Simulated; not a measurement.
Task: Am V, 91 electrons, occupied as [Xe] 4f14 5d10 5f5 6s1.5 6p6 6f0.5 (fractional occupations, a model configuration). Calculated with a radial shooting solver on a logarithmic mesh with Libxc functionals: non-relativistic Kohn-Sham, LDA (Slater exchange, Perdew-Wang correlation), spin-unpolarised, spherical densities, point nucleus; relativity is left out, which matters for an element this heavy. Some entries of the table are withheld. Estimate them.

| orbital | occ. | eigenvalue (hartree) | <r> (bohr) | <r^2> (bohr^2) |
|---|---|---|---|---|
| 1s | 2 | -3945.727 | 0.01592 | 0.0003386 |
| 2s | 2 | -690.3209 | 0.06655 | 0.005185 |
| 2p | 6 | (1) | 0.05608 | 0.003802 |
| 3s | 2 | -177.0726 | 0.1653 | 0.03110 |
| 3p | 6 | -166.4566 | 0.1566 | 0.02831 |
| 3d | 10 | -146.5587 | 0.1355 | 0.02135 |
| 4s | 2 | -46.63895 | 0.3509 | 0.1384 |
| 4p | 6 | -41.68229 | 0.3496 | (2) |
| 4d | 10 | (3) | 0.3445 | 0.1361 |
| 4f | 14 | -19.50461 | 0.3286 | 0.1256 |
| 5s | 2 | -11.50277 | 0.7157 | 0.5717 |
| 5p | 6 | -9.53683 | 0.7435 | 0.6195 |
| 5d | 10 | -6.07094 | 0.8177 | 0.7573 |
| 6s | 1.5 | -2.87783 | 1.541 | 2.639 |
| 6p | 6 | -2.28528 | (4) | 3.182 |
| 5f | 5 | -2.05814 | 1.093 | 1.407 |
| 6f | 0.5 | -0.65778 | 3.650 | 14.97 |

Result: 
(1) 2p eigenvalue (hartree): -668.8382
(2) 4p <r^2> (bohr^2): 0.1383
(3) 4d eigenvalue (hartree): -32.40762
(4) 6p <r> (bohr): 1.690

Cost: the calculation behind this took 0.16 s (wall time) on one thread (processor not recorded).
